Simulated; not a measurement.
A nudged elastic band was laid between two geometries of FH5NSi2 (9 atoms, charge 1, multiplicity 1).

All numbers below come from an electronic-structure code, RKS B3LYP-D4/def2-SVP.

* movable images: 5
* climbing image: yes
* spring: 5.0 eV/Å²
* optimiser: quadratic models (default)
* start path: through a guess of the saddle point
* force threshold: 0.05 eV/Å
* iteration limit: 60
* end points: relaxed

Image 0:

```xyz
9
Properties=species:S:1:pos:R:3
N 0.336 1.440 -0.366
Si -0.119 -0.209 -1.496
F 0.944 -1.242 -0.187
Si -0.752 -1.446 0.411
H 0.826 1.216 0.512
H -0.489 2.001 -0.113
H 0.959 2.065 -0.895
H -0.678 -0.926 1.802
H -1.028 -2.898 0.330
```

Image 6:

```xyz
9
Properties=species:S:1:pos:R:3
N -0.158 0.816 0.383
Si 0.787 -0.091 -0.993
F 2.330 -0.097 -0.566
Si -0.691 -1.048 0.420
H 0.396 1.160 1.179
H -0.851 1.538 0.147
H 0.535 0.503 -2.318
H -0.229 -1.642 1.690
H -2.120 -1.139 0.058
```

Problem. Which bonds break or form, and what moves?

Solution. Bonds broken: N1–H7, F3–Si4. Bonds formed: N1–Si4, Si2–H7.

Problem. Give the energies along the band, and the barrier.

Solution. It converged. The highest image is number 3 of 0 to 6, 231.1 kJ/mol above the first end and 314.7 kJ/mol above the last; the last end lies 83.5 kJ/mol below the first. The profile has 2 maxima (images 1, 3) with wells between them (image 2): this band takes more than one step, which may be the mechanism or a detour left from its start path. Neighbouring images differ by up to 2.3 eV, so the band resolves the path poorly. A vibrational analysis at the climbing image gives 2 clearly imaginary modes (1367i, 109i cm⁻¹): a point of higher order, so a lower path passes nearby. The orbitals stay closed-shell, which can raise the energy where a bond breaks towards radicals; this wasn't checked here. Limits of this set-up: the dipole of an ion depends on the origin.

```json
{"image": "0", "path coordinate (Å)": "0.00", "energy (kJ/mol)": "0.0", "N1–H7 (Å)": "1.03", "F3–Si4 (Å)": "1.81", "N1–Si4 (Å)": "3.18"}
{"image": "1", "path coordinate (Å)": "2.41", "energy (kJ/mol)": "36.2", "N1–H7 (Å)": "1.03", "F3–Si4 (Å)": "2.10", "N1–Si4 (Å)": "3.32"}
{"image": "2", "path coordinate (Å)": "4.81", "energy (kJ/mol)": "7.1", "N1–H7 (Å)": "1.03", "F3–Si4 (Å)": "3.42", "N1–Si4 (Å)": "3.44"}
{"image": "3", "path coordinate (Å)": "7.21", "energy (kJ/mol)": "231.1", "N1–H7 (Å)": "1.54", "F3–Si4 (Å)": "3.45", "N1–Si4 (Å)": "3.50"}
{"image": "4", "path coordinate (Å)": "9.54", "energy (kJ/mol)": "6.6", "N1–H7 (Å)": "2.64", "F3–Si4 (Å)": "3.10", "N1–Si4 (Å)": "3.40"}
{"image": "5", "path coordinate (Å)": "11.87", "energy (kJ/mol)": "-2.7", "N1–H7 (Å)": "2.64", "F3–Si4 (Å)": "3.18", "N1–Si4 (Å)": "3.13"}
{"image": "6", "path coordinate (Å)": "14.20", "energy (kJ/mol)": "-83.5", "N1–H7 (Å)": "2.81", "F3–Si4 (Å)": "3.32", "N1–Si4 (Å)": "1.94"}
```

Problem. What is the geometry of the highest image?

Solution. 
```xyz
9
Properties=species:S:1:pos:R:3
N 0.536 1.495 0.047
Si 0.596 -0.258 -0.299
F 2.051 -0.610 -0.854
Si -0.849 -1.650 0.691
H 1.155 2.147 -0.446
H 0.024 1.934 0.818
H -0.414 0.843 -0.970
H -2.118 -0.937 0.994
H -0.979 -2.965 0.018
```

The run took 97 s on 2 threads of AMD EPYC 9R45 96-Core Processor (Zen 5) (shared host), peak memory 0.2 GiB.
